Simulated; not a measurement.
Results of a calculation; reference values are marked as such.
All-electron atom: Hg4+ in [Kr] 4d10 4f14 5s2 5p4 5d8 6s2 (not the ground configuration). Level of theory: scalar-relativistic Kohn-Sham, MS2 meta-GGA, spin-polarised, spherical densities, finite nucleus; open shells are filled with parallel spins first (spin-orbit coupling, left out, can overturn this in heavy ions); meta-GGA in the generalised Kohn-Sham scheme; Fermi nuclear charge, rms radius 5.4648 fm (a radial shooting solver on a logarithmic mesh with Libxc functionals).

Radial electron density D(r) = 4 pi r^2 rho(r):

r (bohr),D(r) (e/bohr),spin D(r)
0.002352,35.54,0.000183
0.002716,42.33,0.000313
0.003137,49.96,0.000523
0.003651,58.84,0.000885
0.004217,67.84,0.00144
0.00487,77.14,0.00231
0.00567,86.83,0.00376
0.006548,95.35,0.00590
0.007562,102.6,0.00915
0.008733,107.9,0.0140
0.01017,110.9,0.0216
0.01174,111.0,0.0319
0.01356,108.7,0.0463
0.01579,104.5,0.0666
0.01823,100.5,0.0912
0.02105,98.41,0.121
0.02451,100.4,0.155
0.02831,107.6,0.185
0.03269,119.3,0.208
0.03776,133.2,0.217
0.04395,145.7,0.206
0.05076,150.7,0.180
0.05862,146.8,0.154
0.06825,134.9,0.158
0.07882,122.7,0.221
0.09102,117.2,0.349
0.106,122.4,0.509
0.1224,133.7,0.587
0.1413,140.3,0.501
0.1632,133.3,0.253
0.19,111.3,-0.000670
0.2195,88.71,0.0352
0.2534,77.63,0.457
0.295,81.70,1.07
0.3407,90.44,1.33
0.3935,90.80,0.966
0.4581,77.04,0.229
0.5291,56.91,-0.0228
0.611,39.21,0.721
0.7057,28.36,2.29
0.8215,22.88,4.00
0.9487,19.68,4.83
1.096,16.19,4.54
1.276,12.04,3.39
1.473,8.417,2.11
1.701,5.562,1.11
1.981,3.361,0.456
2.287,1.893,0.153
2.642,0.9243,0.0342
3.051,0.3736,0.00126
3.552,0.1113,-0.00271
4.102,0.02631,-0.00121
4.737,0.004445,-0.000290
5.514,0.0004468,-0.0000377

D(r) has 4 maxima, at r = 0.0110, 0.0512, 0.142, 0.369 bohr, and minima at 0.0214, 0.0918, 0.262 bohr, inside which lie 1.88, 11.03, 30.09 electrons.

The calculation behind this took 0.41 s (wall time) on one thread (processor not recorded).
